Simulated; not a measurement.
Input:

Input:
```yaml
crystal:
  periodic: [false, false, false]
  atoms:
    - {symbol: V, position_ang: [0.25953695, -0.26135727, 0.26764394]}
    - {symbol: O, position_ang: [1.81796165, -0.58387375, -0.11201832]}
    - {symbol: O, position_ang: [-0.32948426, -0.91504337, 1.64699027]}
    - {symbol: Cl, position_ang: [-1.05159818, 1.05897377, -1.08444624]}
basis:
  gaussian:
    orbitals: def2-TZVPD
hamiltonian:
  xc: {name: revPBE}
total_charge: -1
magnetization: {spin_polarized: true, initial_magnetization: 1}
output: {forces: true}
```

Problem. What final total energy does it print?

Solution. -1554.74839 Eh (revPBE/def2-TZVPD). The basis has 174 functions.

The spin state was set by rule; other spins were not relaxed.
